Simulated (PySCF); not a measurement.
Compound: Cu(py)(SiH3), C5H8CuNSi (singlet state).
Structure used (PBE0-D3(BJ)/def2-SVP), in Å, numbered top down from 1:
```xyz
16
C5H8CuNSi angstrom
Cu     0.022    0.004   -1.759
N      0.012   -0.013    0.214
C     -1.098    0.316    0.887
C     -1.157    0.318    2.275
C     -0.018   -0.036    2.994
C      1.137   -0.378    2.294
C      1.108   -0.353    0.905
H     -1.969    0.589    0.284
H     -2.084    0.594    2.779
H     -0.030   -0.045    4.086
H      2.053   -0.663    2.813
H      1.991   -0.615    0.316
Si     0.005    0.049   -4.026
H      1.308    0.460   -4.669
H     -0.998    1.004   -4.630
H     -0.317   -1.266   -4.696
```

Computed at PBE0/pcSseg-1 (pcSseg-2 on Cu) (PySCF, non-relativistic), with Q(63Cu) = −0.22 b, Q(14N) = 0.02044 b: Cu1, 63Cu (I = 3/2): χzz = 57.22 MHz, η = 0.005; N2, 14N (I = 1): χzz = -3.729 MHz, η = 0.244.

Task: Find the zero-field quadrupole resonance frequencies of 63Cu at Cu1.

Result: From ν = (|χ|/2)√(1 + η²/3): ν = 28.61 MHz (copper bonded to N and Si).

Task: Find the zero-field quadrupole resonance frequencies of 14N at N2.

Result: From ν± = (3/4)|χ|(1 ± η/3) and ν0 = |χ|η/2: ν+ 3.024 MHz, ν− 2.570 MHz, ν0 0.454 MHz (nitrogen bonded to 2 C and Cu).

In a crystal, neighbours and librations shift these lines. Isolated species at its PBE0-D3(BJ)/def2-SVP geometry, gas phase. The basis is small and wasn't made for field gradients, so the couplings can be 20 % off. Field gradients at transition-metal nuclei can change strongly with the functional.

Run time: the PBE0/pcSseg-1 Cu:pcSseg-2 NMR shielding run behind this (16 atoms in its input) took 66 s of wall time on one thread of Arm Neoverse V1, with a peak memory of 1.2 GiB. The host was shared, so the time is rough.
